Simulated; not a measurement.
A set of 12 reactions (carbene extrusion), with CCSD(T)/CBS values in kJ/mol:

```
                                                          reaction     ΔE
                    `CC1=C(F)NC1` → `FC1=CCN1` + `[CH2]` (triplet)  449.2
                        `CC(C)(C)I` → `CC(C)I` + `[CH2]` (triplet)  447.2
                                 `C=C(O)SCF` → `[CH]F` + `C=C(O)S`  370.5
                               `FCC1=C(F)N1` → `FC1=CN1` + `[CH]F`  378.7
                       `O[C](F)(F)[GeH3]` → `F[C]F` + `[OH][GeH3]`  186.2
                                  `OC[Se]CF` → `[CH]F` + `OC[SeH]`  371.3
                               `FCNC[SiH3]` → `[CH]F` + `NC[SiH3]`  381.8
                      `CBCC(O)=S` → `[CH2]` (triplet) + `BCC(O)=S`  491.4
            `C[O][AlH][CH2]F` → `C[O][AlH][F]` + `[CH2]` (triplet)  164.5
`[CH3][Al]([OH])[CH2]F` → `[CH2]` (triplet) + `[CH3][Al]([OH])[F]`  162.1
            `CN[SiH2][AlH2]` → `[CH2]` (triplet) + `N[SiH2][AlH2]`  389.8
                  `CC[SiH](O)F` → `[CH2]` (triplet) + `C[SiH](O)F`  422.7
```

Isolated molecules relaxed with PBE0-D4/def2-TZVP; ΔE leaves out vibrations. CCSD(T)/CBS is the MP2 limit (def2-TZVPP, def2-QZVPP) plus CCSD(T) − MP2 in def2-TZVPP, frozen cores. This one scheme is used for every species. DFT in def2-TZVPP. B3LYP here is the variant with VWN-RPA as its local correlation; programs differ in this. Triplets are unrestricted, without spin–orbit coupling. Elements past krypton have def2 core potentials. For Ge, I, Se outer-core shells are correlated without core-valence functions, which leaves a few kJ/mol of doubt a bond. Scalar relativity is left out up to krypton. Each species was taken in one conformer, which may not be the lowest.

(1) Give the mean, mean absolute and largest difference (level minus CCSD(T)/CBS, kJ/mol) for: PBE-D4, r2SCAN-D4, B3LYP-D4, PBE, r2SCAN, PBE0, B3LYP, HF/def2-TZVPP, MP2/def2-TZVPP, CCSD/def2-TZVPP, CCSD(T)/def2-TZVPP, HF/def2-QZVPP, SCS-MP2/def2-QZVPP, CCSD/CBS(def2). (Estimate.)

The largest T1 diagnostic in the set is 0.018, for `[CH]F` (customary mark 0.02).

CCSD(T)/CBS is a level of theory with its own doubt, and the functionals carry their triple-zeta basis error, so these figures describe this set and don't rank the functionals.

Results:

(1) Computed: 
```csv
level,mean,mean absolute,largest
PBE-D4,16.6,16.6,27.7
r2SCAN-D4,-1.2,22.0,30.5
B3LYP-D4,-1.0,4.9,-13.1
PBE,9.9,11.5,22.2
r2SCAN,-3.1,22.3,28.9
PBE0,6.6,13.1,27.0
B3LYP,-11.6,11.6,-29.4
HF/def2-TZVPP,-106.1,106.1,-160.2
MP2/def2-TZVPP,8.2,11.2,26.2
CCSD/def2-TZVPP,-16.9,16.9,-24.7
CCSD(T)/def2-TZVPP,-8.5,8.5,-11.9
HF/def2-QZVPP,-106.9,106.9,-160.3
SCS-MP2/def2-QZVPP,6.8,7.5,11.0
CCSD/CBS(def2),-8.4,8.4,-13.4
```

Wall-clock times of runs on species here (3 to 14 atoms): PBE-D4/def2-TZVPP single point (27 runs), 0.4 to 7 s each on 2 to 4 threads, plus one NVIDIA H100 GPU for one of the runs; r2SCAN-D4/def2-TZVPP single point (27 runs), 0.75 to 8 s each on 2 to 4 threads, plus one NVIDIA H100 GPU for one of the runs; MP2/def2-QZVPP single point (23 runs), 5 to 36 s each on 2 to 4 threads, plus one NVIDIA H100 GPU for one of the runs; CCSD(T)/def2-TZVPP single point (27 runs), 1 s to 16 min each on 2 to 4 threads, plus one NVIDIA H100 GPU for one of the runs. They ran on various AMD EPYC, Arm Neoverse and Intel Xeon processors (where recorded). Some hosts and some GPUs were shared with other jobs. The program was a development build.
